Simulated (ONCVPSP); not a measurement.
PBE ONCV dataset for Cd (Z = 48), fully relativistic all-electron reference.

ONCVPSP 4.0.1 input, shortened (lines: element, Z, core and valence counts, functional; n l f; lmax; l rc ep ncon nbas qcut; lloc lpopt rc5 dvloc0; l nproj debl; icmod fcfact rcfact), PBE, fully relativistic:

```
  Cd 48.00    6    4        4      upf
    1    0    2.00
    2    0    2.00
    2    1    6.00
    3    0    2.00
    3    1    6.00
    3    2   10.00
    4    0    2.00
    4    1    6.00
    4    2   10.00
    5    0    2.00
    2
    0    1.40    0.00    3    6   10.80
    1    1.05    0.00    5    9    8.10
    2    1.05    0.00    4    8   16.70
    2    5    1.05    0.00
    0    3    3.60
    1    2    0.30
    2    0    0.30
    1    0.70    0.00
```

Open shells are filled in proportion to 2j + 1.

In the p channel the program set the typed energies aside and used -2.393, 0.250 Ha (j = l + 1/2; the other j can differ).

Results:

* Cutoffs needed: 193 Ha and 236 Ha (the cutoffs (Ha) at which the residual kinetic energy of the hardest occupied pseudo-wave falls to 1 and 0.1 mHa per electron)
* Ghost test: no bound ghost flagged; GHOST(+) flagged for s at 563.7 eV
* Largest excitation error: +4.8 meV (all-electron minus pseudo) for 4s2 4p5 4d10 5s2, out of 4 test configurations
* rms error of d²Exc/dni dnj: 6.50 mHa without and 4.16 mHa with the model core

The potential misses its own reference levels by up to 0.4 eV.

Generation and tests took about 4.8 s on one core of a shared server CPU.
